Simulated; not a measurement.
Reactions of C3H9BrSn, SMILES `[CH3][Sn]([CH3])([CH3])[Br]`.

Calculated with an electronic-structure code (gas phase, PBE0-D4/def2-TZVP geometries, no zero-point term in ΔE). CBS: MP2 limit from def2 TZ/QZ plus the TZ coupled-cluster correction, frozen cores. This one scheme is used for every species, atoms too. For atomizations the MP2-based limit and the directly extrapolated one differ by several kJ/mol either way, and by 10 to 25 for some Ge, Se and Sn compounds, so smaller differences from it don't rank the levels. No spin–orbit coupling; open shells (•) take unrestricted orbitals. Spin–orbit coupling would lower the free atoms: a little for C; clearly for Br; strongly for Sn. Elements past krypton have def2 core potentials. For Br, I, Sn outer-core shells are correlated without core-valence functions, so the limit isn't a true one: a few kJ/mol of doubt a bond, and 10 to 20 or more in all where bonds break to atoms. Scalar relativity is left out up to krypton. Each species was taken in one conformer, which may not be the lowest.

Task: Order these by ΔE at CCSD(T)/CBS, lowest first. (Estimate.)
A. `[CH3][Sn]([CH3])([CH3])[Br]` → ethane + `[CH3][Sn][Br]`
B. `[CH3][Sn]([CH3])([CH3])[Br]` → `CBr` + `[CH3][Sn][CH3]`
C. `[CH3][Sn]([CH3])([CH3])[Br]` + H₂ → `[CH3][SnH]([CH3])[CH3]` + HBr
D. `[CH3][Sn]([CH3])([CH3])[Br]` + HI → `[CH3][Sn]([CH3])([CH3])[I]` + HBr
E. `[CH3][Sn]([CH3])([CH3])[Br]` → Br• + 3 C• + 9 H• + Sn•
F. `[CH3][Sn]([CH3])([CH3])[Br]` + HCl → `[CH3][Sn]([CH3])([CH3])[Cl]` + HBr
G. `[CH3][Sn]([CH3])([CH3])[Br]` + CH₄ → tetramethyltin + HBr
H. `[CH3][Sn]([CH3])([CH3])[Br]` + diethylamine → `CC[N](CC)[Sn]([CH3])([CH3])[CH3]` + HBr

Result: D (-8.1 kJ/mol), F (+16.7 kJ/mol), A (+58.7 kJ/mol), C (+116.2 kJ/mol), H (+131.4 kJ/mol), G (+152.6 kJ/mol), B (+254.5 kJ/mol), E (+4945.3 kJ/mol).

Largest T1 diagnostic: 0.013, for `[CH3][Sn][CH3]`.

Wall times of runs on species here (2 to 28 atoms): PBE0-D4/def2-TZVP relaxation (16 runs), 0.15 to 98 s each on 2 to 6 threads, plus one NVIDIA H100 GPU for 5 of the runs; PBE0-D4/def2-TZVP vibrational analysis (14 runs), 0.15 s to 4.2 min each on 2 to 4 threads, plus one NVIDIA H100 GPU for 3 of the runs. They ran on AMD EPYC 7R13 or Arm Neoverse V2 (where recorded). Some hosts and some GPUs were shared with other jobs. The program was a development build.
